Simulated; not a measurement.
P II, 14 electrons, occupied as [Ne] 3s1 3p2 4f1 (not the ground configuration). Calculated with a radial shooting solver on a logarithmic mesh with Libxc functionals: scalar-relativistic Kohn-Sham, PBE, spin-polarised, spherical densities, point nucleus; open shells are filled with parallel spins first.

Unscreened Slater integrals over Kohn-Sham orbitals (cm^-1). They are taken over the spin-up orbitals.

\begin{tabular}{lr}
integral & value \\ \hline
F0(4f,4f) & 23683 \\
F2(4f,4f) & 13236 \\
F4(4f,4f) & 8864.2 \\
F6(4f,4f) & 6572.3 \\
F0(4f,3p) & 29593 \\
F2(4f,3p) & 3487.3 \\
G2(4f,3p) & 771.94 \\
G4(4f,3p) & 499.49 \\
F0(4f,3s) & 29619 \\
G3(4f,3s) & 372.87 \\
F0(4f,2p) & 29651 \\
F2(4f,2p) & 263.22 \\
G2(4f,2p) & 2.5397 \\
G4(4f,2p) & 1.6186 \\
F0(3p,3p) & 102580 \\
F2(3p,3p) & 52736 \\
F0(3p,3s) & 108080 \\
G1(3p,3s) & 72353 \\
F0(3p,2p) & 138580 \\
F2(3p,2p) & 23863 \\
G0(3p,2p) & 9884.2 \\
G2(3p,2p) & 9730.9 \\
F0(3s,3s) & 114660 \\
F0(3s,2p) & 151440 \\
G1(3s,2p) & 11485 \\
F0(2p,2p) & 416440 \\
F2(2p,2p) & 191850 \\
\end{tabular}

Derived for the open shells (J is the average intra-shell exchange parameter used in DFT+U). 3p: J = F2/5 = 10550 cm^-1; in LS coupling 1D lies 6 F2/25 = 12660 cm^-1 above 3P. 4f: F4/F2 = 0.670, F6/F2 = 0.497, J = (286 F2 + 195 F4 + 250 F6)/6435 = 1112 cm^-1.

The run behind this took 0.18 s of wall time on one thread of Arm Neoverse N1. The host was shared, so the time is rough.
